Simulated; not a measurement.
An input meant for PbSe₂ (charge 0, singlet; atoms displaced at random, 0.08 Å in each coordinate).

```yaml
crystal:
  periodic: [false, false, false]
  atoms:
    - {symbol: Pb, position_ang: [1.201819, 0.325821, 1.063070]}
    - {symbol: Se, position_ang: [1.201819, 0.275821, 0.763070]}
    - {symbol: Se, position_ang: [0.256842, -0.726668, -1.170225]}
basis:
  gaussian: {orbitals: def2-TZVPP, final_grid: {core_spheres: 20, valence_spheres: 16, degree: 47}}
hamiltonian: {xc: {name: HF}}
correlation: {method: rpa}
scf: {omitted_lower_state_checks: [starts]}
```

```sh
$ dft run in.yaml --threads 4 --pin off --events-out ev --progress --plain --max-ram 3916MiB
```

Shortened log:

```
Functional definition: HF
1153 factors; integrals over basis functions are off by at most 6.1e-4 eV
mean field evaluation 1: about -121101.6318 eV, gradient 2.6e2 eV
mean field evaluation 2: about -121103.6644 eV, gradient 2.7e2 eV
mean field evaluation 4: about -121133.2067 eV, gradient 1.2e2 eV
mean field evaluation 8: about -121177.2926 eV, gradient 4.1e0 eV
mean field evaluation 16: about -121178.2632 eV, gradient 1.8e-1 eV
mean field evaluation 32: about -121178.4246 eV, gradient 5.3e-2 eV
mean field -121178.42517690 eV, -4453.2249875643 hartree, gradient 1.6e-6 eV, S^2 0.000000; 1 other end points of the search recorded, 0 dependent functions left out; unrestricted orbitals would lower it
mean field evaluation 64: about -121179.9682 eV, gradient 4.1e-2 eV
unrestricted determinant -121179.96870827 eV, -4453.2817112960 hartree, S^2 1.0296
22 core orbitals not correlated, not the lowest: weight in the atoms' cores, before any rotation towards them, 0.573 or more for the frozen orbitals, at most 0.385 for the correlated occupied ones
reference -121178.42517690 eV, -4453.2249875643 hartree; 23, 23 occupied and 101, 101 virtual orbitals, 1153 factors
Total energy: -121201.63957778 eV, -4454.0781010613 hartree
Checks for a lower state left out: starts
```

Problem. Something in this input is off. What?

Solution. One atom was put on top of another. The run converged. The result belongs to that input, not to the species as meant. The restricted singlet (for correlated methods, its reference) is unstable: a solution with broken spin symmetry lies lower.

The run behind this (3 atoms in its input) took 19 s of wall time on 4 threads of AMD EPYC 7B13. The host was shared, and the program was a development build.
